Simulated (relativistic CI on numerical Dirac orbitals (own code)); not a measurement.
## Slater and spin-orbit integrals, Sg102+

These numbers are calculated, not measured: Dirac-Coulomb-Breit CI, separate exchange-only KLI orbitals for each configuration, QED by a radiative potential, unscaled Slater integrals (own radial code, finite nucleus).

Slater integrals F^k, G^k are unscaled and averaged over j, outside the closed core 1s2; ζ comes from projecting the Hamiltonian with its Breit term on Σ l·s of the shell.

- 2s2p: G^1(2s,2p) = 2.4617e+06, ζ(2p) = 4.5961e+07 cm⁻¹; <r>(2s) = 0.04325, <r^2>(2s) = 0.002286, <r>(2p) = 0.04147, <r^2>(2p) = 0.002154 (bohr units).
- 2p²: F^2(2p,2p) = 2.1599e+06, ζ(2p) = 4.5955e+07 cm⁻¹; <r>(2p) = 0.04149, <r^2>(2p) = 0.002156 (bohr units).
- 2p3s: ζ(2p) = 4.6317e+07, G^1(2p,3s) = 264710 cm⁻¹; <r>(2p) = 0.0414, <r^2>(2p) = 0.002147, <r>(3s) = 0.1053, <r^2>(3s) = 0.01285 (bohr units).

Averages of the first 10 configurations, taken without configuration mixing, which lowers the lowest level and can move excited configurations by several eV; other configurations of the list can lie among them:

| Configuration | Parity | States | Average energy above the lowest level (eV) |
| --- | --- | --- | --- |
| 2s² | even | 1 | 15.1 |
| 2s2p | odd | 12 | 6044.5 |
| 2p² | even | 15 | 12180.1 |
| 2p3s | odd | 12 | 33132.8 |
| 2p3p | even | 36 | 34930.1 |
| 2s3s | even | 4 | 27035.9 |
| 2s3p | odd | 12 | 28846.8 |
| 2s3d | even | 20 | 30075.0 |
| 2s4s | even | 4 | 36040.7 |
| 2s4p | odd | 12 | 36786.1 |

Time and hardware: the calculation behind this took 1.1 s on one thread (processor not recorded).
